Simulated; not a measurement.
Program: an electronic-structure code. Geometries: PBE0-D4/def2-TZVP. ΔE: electronic, gas phase. CBS: MP2 limit from def2 TZ/QZ plus the TZ coupled-cluster correction, frozen cores. This one scheme is used for every species. def2 core potentials past Kr. For In outer-core shells are correlated without core-valence functions, which leaves a few kJ/mol of doubt a bond. One conformer a species, not always the lowest.

Consider the substitution at a C–C bond: `C=C[CH2][InH][Cl]` + `OBO` → `C=COBO` + `[CH3][InH][Cl]`.

| species | MP2/def2-QZVPP energy (Eh) |
| --- | --- |
| `C=C[CH2][InH][Cl]` | -767.11783 |
| `OBO` | -176.98367 |
| `C=COBO` | -254.20690 |
| `[CH3][InH][Cl]` | -689.87435 |

Work out ΔE.

ΔE = (-254.20690) + (-689.87435) − (-767.11783) − (-176.98367) = 0.02025 Eh = +0.55 eV. CCSD(T)/CBS gives +0.50 eV.

Largest T1 diagnostic among the species: 0.013.

In def2-TZVPP, CCSD(T) changes the Hartree–Fock value by +0.12 eV (the triples alone add +0.01 eV) and MP2 changes it by +0.20 eV. The D4 term adds +0.05 eV with B3LYP and +0.03 eV with PBE0; it sums over pairs of atoms, weighted by their polarisabilities, and B3LYP, whose exchange is more repulsive, gets the larger term.

B3LYP here is the variant with VWN-RPA as its local correlation; programs differ in this.

Wall times of runs on species here (6 to 11 atoms): PBE0-D4/def2-TZVPP single point (4 runs), 3.2 to 4.9 s each; PBE0-D4/def2-TZVP vibrational analysis (3 runs), 69 s to 4 min each. They ran on 2 to 4 threads of various AMD EPYC and Arm Neoverse processors (where recorded). Some hosts were shared with other jobs. The program was a development build.
